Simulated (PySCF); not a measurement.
Computed structure and properties of Er(NC)3

System: Er(NC)3 (singlet in the valence; each metal's 4f electrons, 11 of them, lie in its core potential, out of spins and levels); start: template (D3h). Method: PySCF 2.14.0, RKS PBE0, Er lcecp-1-SVP with ECP57, N def2-SVP, C def2-SVP; non-relativistic Hamiltonian with scalar-relativistic core potentials where named; density fitting; no spin-orbit coupling.

Input of the relaxation:

```python
mol = gto.M(atom='''
Er     0.00000     0.00000    -0.00000
N      2.30872     0.00001    -0.00000
C      3.48872     0.00002    -0.00000
N     -1.15437     1.99941     0.00000
C     -1.74437     3.02131     0.00000
N     -1.15435    -1.99942    -0.00000
C     -1.74434    -3.02132    -0.00000''',
    basis={'Er': 'lcecp-1-SVP', 'N': 'def2-SVP', 'C': 'def2-SVP'},
    ecp={'Er': 'lcecp-1-SVP'},
    charge=0, spin=0)
mf = dft.RKS(mol, xc='PBE0')
mf.grids.atom_grid = (50, 194)  # f atoms: unpruned, at least (60, 302)
mf = mf.density_fit()  # fitting sets: Er AutoAux, N def2-universal-JKFIT, C def2-universal-JKFIT
mf.conv_tol = 1e-08; mf.max_cycle = 55
mf.kernel(dm0)  # dm0: converged density of the start geometry
# quasi-Newton relaxation in Cartesian coordinates to a largest gradient under 0.00045 Eh/bohr, steps kept in the point group
```

Run from Python with OMP_NUM_THREADS=2; the lines above give its settings. Where DIIS fails, smearing, a level shift and second-order steps follow.
It took 24 s on 2 threads of Arm Neoverse V1 (shared host), from the converged density of the start.

Course of the relaxation:

| step | energy above end (eV) | largest force component within the symmetry (eV/Å) |
| --- | --- | --- |
| 0 | 0.4013 | 2.449 |
| 1 | 0.1300 | 1.229 |
| 2 | 0.0063 | 0.301 |
| 3 | 0.0001 | 0.019 |
| 4 | 0.0000 | 0.003 |

Relaxed geometry (D3h):

```xyz
7

Er    0.0000    0.0000    0.0000
N     2.1726    0.0000    0.0000
C     3.3596    0.0000    0.0000
N    -1.0863    1.8815    0.0000
C    -1.6798    2.9095    0.0000
N    -1.0863   -1.8815    0.0000
C    -1.6798   -2.9095    0.0000
```

```
    contact      Å
Er1–N2 (NC)  2.173
Er1–N4 (NC)  2.173
Er1–N6 (NC)  2.173
```

On the finer grid (75, 302):

```
HOMO                                                          : -8.81 eV
LUMO                                                          : -3.50 eV
Dipole about the centre of mass                               : 0.00 D
Set of Mulliken populations of Er1 outside the core potential : s 2.25, p 6.30, d 1.04, f 0.05
D3(BJ) dispersion energy (not in the energies)                : -0.165 eV
```

| atom | Mulliken (e) | Löwdin (e) | spin (e) |
| --- | --- | --- | --- |
| Er1 | 1.37 | 0.85 | 0.00 |
| N2 | -0.36 | -0.25 | 0.00 |
| C3 | -0.09 | -0.04 | 0.00 |
| N4 | -0.36 | -0.25 | 0.00 |
| C5 | -0.09 | -0.04 | 0.00 |
| N6 | -0.36 | -0.25 | 0.00 |
| C7 | -0.09 | -0.04 | 0.00 |

The 4f levels lie in the core potential and are missing. Their spin isn't counted.

On the grid (50, 194), as all that follows. Harmonic modes: a minimum within the noise of the softest modes; lowest 17 cm⁻¹ (negative: unstable), highest 2156 cm⁻¹, zero-point energy 0.538 eV.

Taking off one NC (charge -1, singlet; the rest: singlet) in vacuum, both parts rigid, costs 9.16 eV; the small basis without counterpoise inflates it. Most of it is the attraction of opposite charges; other ways to part are cheaper, and one spin state was tried for the rest.

Rigid scan of NC along the line from its metal:

distance to N2 (Å), energy (eV) and a bar:
```
     1.87      1.023 ########
     1.97      0.393 ###
     2.07      0.085 #
     2.17      0.000 
     2.27      0.065 #
     2.37      0.229 ##
     2.57      0.721 ######
     2.87      1.587 #############
     3.27      2.650 ######################
     3.77      3.657 ##############################
```

One start shape was tried, so this needn't be the lowest isomer.

An lcecp potential fixes the number of 4f electrons, so in runs with it no electron can move into or out of that shell.
